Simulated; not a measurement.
Isoelectronic series with 19 electrons, all held in the configuration [Ar] 4s1, which need not be the ground one along the series. Calculated with a radial shooting solver on a logarithmic mesh with Libxc functionals: scalar-relativistic Kohn-Sham, r2SCAN, spin-polarised, spherical densities, finite nucleus; open shells are filled with parallel spins first (spin-orbit coupling, left out, can overturn this in heavy ions); meta-GGA in the generalised Kohn-Sham scheme; Fermi nuclear charge, rms radius of each element as measured or else 0.836 A^(1/3) + 0.57 fm. Total energies (hartree) and mean radii <r> (bohr):

| ion | E (hartree) | 4s up | 3p down |
|---|---|---|---|
| K | -602.27879 | 4.965 | 1.431 |
| Co8+ | -1369.69314 | 1.576 | 0.7177 |
| Br16+ | -2468.53856 | 1.005 | 0.4857 |
| Tc24+ | -3909.00540 | 0.7406 | 0.3671 |
| Sb32+ | -5705.56178 | 0.5849 | 0.2945 |
| Pr40+ | -7877.3980 | 0.4814 | 0.2452 |
| Ho48+ | -10449.4832 | 0.4071 | 0.2095 |
| Re56+ | -13454.4437 | 0.3508 | 0.1823 |
| Bi64+ | -16935.0525 | 0.3063 | 0.1609 |
| Pa72+ | -20948.3405 | 0.2700 | 0.1435 |
| Es80+ | -25572.5400 | 0.2395 | 0.1290 |
| Bh88+ | -30918.0140 | 0.2132 | 0.1168 |
| Mc96+ | -37144.7601 | 0.1900 | 0.1063 |

Cost: 13 timed runs behind this took 0.13 to 0.26 s of wall time each (median 0.16 s), on one thread (processor not recorded).
